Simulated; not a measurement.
Reactions of `[CH3][Al]([F])[SiH2]F`.

Isolated molecules relaxed with PBE0-D4/def2-TZVP; ΔE leaves out vibrations. CBS: MP2 limit from def2 TZ/QZ plus the TZ coupled-cluster correction, frozen cores. This one scheme is used for every species. DFT in def2-TZVPP. B3LYP here is the variant with VWN-RPA as its local correlation; programs differ in this. def2 core potentials past Kr. For Ge, I, Se outer-core shells are correlated without core-valence functions, which leaves a few kJ/mol of doubt a bond. Scalar relativity is left out up to krypton. Each species was taken in one conformer, which may not be the lowest. Close contacts that the SMILES don't draw, and that count in the energies: B···O 1.95 Å in `O=CB[SiH2]F`.

| reaction | ωB97X-V (kJ/mol) | MP2/CBS(def2) (kJ/mol) | B3LYP-D4 (kJ/mol) | B2PLYP (kJ/mol) |
| --- | --- | --- | --- | --- |
| `[CH3][Al]([F])[SiH2]F` + `COC[SeH]` → `F[SiH2]OC[SeH]` + `[CH3][Al]([CH3])[F]` | -195 | -219 | -197 | -203 |
| `[CH3][Al]([F])[SiH2]F` + `FCC[SiH2]Cl` → `F[SiH2]C[SiH2]Cl` + `[CH3][Al]([F])[CH2]F` | -30 | -42 | -32 | -35 |
| `[CH3][Al]([F])[SiH2]F` + `NC(O)(O)F` → `NC(O)(O)[SiH2]F` + `[CH3][Al]([F])[F]` | -167 | -204 | -179 | -182 |
| `[CH3][Al]([F])[SiH2]F` + `OC1(O)BC1` → `[CH3][Al]([OH])[F]` + `OC1([SiH2]F)BC1` | -204 | -237 | -210 | -216 |
| `[CH3][Al]([F])[SiH2]F` + `N=CO` → `N=C[SiH2]F` + `[CH3][Al]([OH])[F]` | -132 | -158 | -137 | -144 |
| `[CH3][Al]([F])[SiH2]F` + `C=C(C)F` → `C=C(C)[SiH2]F` + `[CH3][Al]([F])[F]` | -245 | -285 | -250 | -258 |
| `[CH3][Al]([F])[SiH2]F` + `COC(C)C` → `CC(C)[O][Al]([CH3])[F]` + `C[SiH2]F` | -236 | -260 | -240 | -246 |
| `[CH3][Al]([F])[SiH2]F` + `O[SiH](F)I` → `O[SiH](F)[SiH2]F` + `[CH3][Al]([F])[I]` | -53 | -55 | -52 | -54 |
| `[CH3][Al]([F])[SiH2]F` + `BO` → `[CH3][Al]([F])[BH]O` + `F[SiH3]` | 32 | 30 | 33 | 31 |
| `[CH3][Al]([F])[SiH2]F` + `O=C[BH][GeH3]` → `O=CB[SiH2]F` + `[CH3][Al]([F])[GeH3]` | -24 | -28 | -24 | -25 |

**Question.** Give the CCSD(T)/CBS values in the same order. (An estimate is asked.)

**Answer.** The program gave: -205, -34, -187, -218, -148, -265, -245, -54, 30, -25 kJ/mol.

Largest T1 diagnostic: 0.019, for `O=CB[SiH2]F`.

Wall times of runs on species here (5 to 17 atoms): PBE0-D4/def2-TZVPP single point (29 runs), 0.55 to 31 s each on 2 to 4 threads, plus one NVIDIA H100 GPU for one of the runs; CCSD(T)/def2-TZVPP single point (29 runs), 1.4 s to 14 min each on 2 to 4 threads, plus one NVIDIA H100 GPU for 2 of the runs. They ran on various AMD EPYC, Arm Neoverse and Intel Xeon processors (where recorded). Some hosts and some GPUs were shared, so the times are rough. The program was a development build.
